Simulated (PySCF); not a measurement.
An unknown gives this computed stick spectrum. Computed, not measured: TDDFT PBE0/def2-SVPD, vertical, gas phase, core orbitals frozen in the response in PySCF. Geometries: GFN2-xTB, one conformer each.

```csv
state,E (eV),λ (nm),f
S1,3.36,368.8,0.012
S2,4.42,280.6,0.0096
S3,5.30,234.0,0.024
S4,6.01,206.3,0.147
S5,6.28,197.5,0.157
S6,6.58,188.5,0.040
```

Triplets computed (Tamm–Dancoff): 2.73, 3.84 eV.

Orbital energies (eV): HOMO-3 -9.56, HOMO-2 -8.25, HOMO-1 -8.06, HOMO -6.96, LUMO -2.02, LUMO+1 -0.11, LUMO+2 0.74.

Task: Which candidate is it? All have the formula C4H6N2O.
A. `C(N)(=O)/C=N\C=C`
B. `N(/C=C/C=N/[H])C=O`
C. `[H]/N=C\C(=C)NC=O`
D. `C=NCOCC#N`
E. `CNc1cnco1`

Result: A. Its S1, at 3.36 eV, is the lowest among the candidates; the nearest of the others has S1 at 4.50 eV. S1 is HOMO→LUMO (95%). Löwdin shares by element: HOMO carbon 38% or more, nitrogen 31% or more, oxygen 8% (atoms not listed hold the other 23%); LUMO carbon 39% or more, nitrogen 26% or more, oxygen 13% (atoms not listed hold the other 22%). At the same level the other candidates give, for their lowest levels:
- `CNc1cnco1`: 5.26 eV (f 0.008); 5.46 eV (f 0.236); 6.08 eV (f 0.017); 6.16 eV (f 0.003); 6.60 eV (f 0.006); T1 3.81 eV; HOMO -5.87, LUMO 0.35 eV
- `[H]/N=C/C=C/NC=O`: 4.50 eV (f 0.001); 5.09 eV (f 0.000); 5.15 eV (f 0.823); 6.10 eV (f 0.000); 6.61 eV (f 0.006); T1 3.12 eV; HOMO -7.00, LUMO -1.53 eV
- `C=NCOCC#N`: 5.01 eV (f 0.001); 6.25 eV (f 0.004); 7.07 eV (f 0.002); 7.09 eV (f 0.001); 7.14 eV (f 0.005); T1 4.21 eV; HOMO -7.57, LUMO -0.61 eV
- `[H]/N=C\C(=C)NC=O`: 4.69 eV (f 0.002); 5.02 eV (f 0.002); 5.24 eV (f 0.161); 6.01 eV (f 0.001); 6.19 eV (f 0.158); T1 3.21 eV; HOMO -7.40, LUMO -1.69 eV

The values belong to the conformer `[CH2:1]=[CH:2]/[N:3]=[CH:4]\[C:5]([NH2:6])=[O:7]`: C1–C2–N3–C4 -73°, N3–C4–C5–N6 12°, H–N6–C5–C4 -179°, H–N6–C5–C4 1°.

Timing: 5 timed runs behind this (TDDFT PBE0/def2-SVPD; inputs of 13 atoms) needed 18 to 46 s of wall time each (median 27 s), on one thread of Arm Neoverse N1 or Arm Neoverse V1 (where recorded). Some hosts were shared with other jobs, which can slow a run.
